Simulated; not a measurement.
The numbers below are computed, except where a source is named.
Species: Cm XCII. Configuration: [He] 2s2 3s1 (not the ground configuration). Level of theory: scalar-relativistic Kohn-Sham, LDA (Slater exchange, Perdew-Wang correlation), spin-unpolarised, spherical densities, point nucleus (a radial shooting solver on a logarithmic mesh with Libxc functionals).

Local quantities along the radius. ELF = 1/(1 + alpha^2) is the electron localisation function; alpha = (tau - tau_W)/tau_unif compares the Pauli kinetic energy density with that of the uniform gas; s = |grad rho|/(2 (3 pi^2)^(1/3) rho^(4/3)) is the reduced gradient; -r V(r) is the screened charge that the Kohn-Sham potential presents (atomic units); r v_xc is r times the local exchange-correlation potential (hartree bohr). tau is taken from the large components.

r (bohr)	ELF	alpha	s	-r V(r)	r v_xc
0.0008225	1.000	0.0008091	1.058	95.83	-0.1110
0.001037	1.000	0.0009790	0.9417	95.78	-0.1321
0.001308	1.000	0.001215	0.8502	95.72	-0.1565
0.001637	1.000	0.001540	0.7825	95.65	-0.1836
0.002064	1.000	0.002043	0.7315	95.55	-0.2152
0.002582	1.000	0.002802	0.6993	95.44	-0.2492
0.003256	1.000	0.004106	0.6832	95.30	-0.2874
0.004107	1.000	0.006436	0.6852	95.13	-0.3275
0.005138	1.000	0.01073	0.7067	94.94	-0.3661
0.006479	1.000	0.02010	0.7533	94.72	-0.4033
0.008171	0.998	0.04243	0.8321	94.48	-0.4334
0.01022	0.990	0.09979	0.9482	94.23	-0.4515
0.01289	0.927	0.2809	1.115	93.95	-0.4546
0.01626	0.566	0.8756	1.285	93.66	-0.4420
0.02034	0.163	2.267	1.253	93.37	-0.4260
0.02565	0.107	2.889	0.8096	93.08	-0.4333
0.03209	0.355	1.347	0.5060	92.82	-0.4765
0.04047	0.851	0.4188	0.6179	92.56	-0.5284
0.05104	0.886	0.3593	0.9476	92.30	-0.5465
0.06386	0.387	1.259	1.339	92.05	-0.5169
0.08053	0.055	4.161	1.318	91.82	-0.4715
0.1016	0.106	2.903	0.8255	91.67	-0.4743
0.1271	0.669	0.7031	1.143	91.58	-0.4867
0.1602	0.976	0.1582	2.226	91.46	-0.4355
0.2021	0.998	0.04636	4.775	91.32	-0.3170
0.2528	1.000	0.01829	11.90	91.19	-0.1856
0.3188	1.000	0.008921	40.24	91.08	-0.08167
0.3989	1.000	0.005631	184.6	91.03	-0.02723

On this mesh the ELF has minima near r = 0.023, 0.090 bohr, which separate the shells, and maxima near 0.045 (0.91).

Run time: the calculation behind this took 0.05 s of wall time on one thread (processor not recorded).
